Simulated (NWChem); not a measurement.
```
                             SMILES    formula  geometry optimised at
-  --------------------------------  ---------  ---------------------
A                       [OH][Cd][I]      CdHOI          PBE0/def2-SVP
B                [OH][Ga]([Cl])[Br]   GaHOBrCl    PBE-D3(BJ)/def2-SVP
C  [Mg](<-[OH2])([Cl])(<-[OH2])[Cl]  MgH4O2Cl2          PBE0/def2-SVP
D                      COB(O)[SiH3]   CH7BO2Si          PBE0/def2-SVP
```

Rank by dipole moment, lowest first, as NWChem gives it at M06-L/def2-SVP; def2 core potentials past Kr. Flexible species stand in one conformer each, which need not be the lowest.

D (0.88 D), B (1.20 D), A (1.48 D), C (4.70 D)
